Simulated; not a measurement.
Consider the formal exchange of groups at a B–C bond: `BCC(C)N` + `CB(C)C` → `BB(C)C` + `CCC(C)N`.

Calculated with an electronic-structure code (gas phase, PBE0-D4/def2-TZVP geometries, no zero-point term in ΔE). CCSD(T)/CBS adds triple-zeta CCSD(T) − MP2 to the extrapolated MP2 energy (def2 sets, frozen cores). DFT in def2-TZVPP. B3LYP here is the variant with VWN-RPA as its local correlation; programs differ in this. Each species was taken in one conformer, which may not be the lowest.

Question: Is it downhill or uphill in electronic energy at CCSD(T)/CBS, and by how much? (Best estimate.)

Answer: the program gave: Uphill: ΔE = +15.1 kcal/mol.

Question: What do these levels give: ωB97X-V, ωB97M-V, PBE, r2SCAN, B3LYP, SCS-MP2/def2-TZVPP, CCSD(T)/def2-TZVPP, HF/def2-QZVPP, MP2/def2-QZVPP, HF/CBS(def2), MP2/CBS(def2), CCSD/CBS(def2)? (Best estimate.)

Answer: Computed: ωB97X-V 14.7, ωB97M-V 16.1, PBE 14.1, r2SCAN 15.1, B3LYP 14.7, SCS-MP2/def2-TZVPP 15.4, CCSD(T)/def2-TZVPP 14.9, HF/def2-QZVPP 15.0, MP2/def2-QZVPP 16.3, HF/CBS(def2) 15.0, MP2/CBS(def2) 16.3, CCSD/CBS(def2) 15.0 kcal/mol.

Largest T1 diagnostic among the species: 0.011.

Wall-clock times of runs on species here (12 to 16 atoms): PBE0-D4/def2-TZVPP single point (4 runs), 1.4 to 3.8 s each; CCSD(T)/def2-TZVPP single point (4 runs), 26 s to 17 min each. They ran on 2 to 4 threads of various Arm Neoverse and Intel Xeon processors. The hosts were shared with other jobs. The program was a development build.
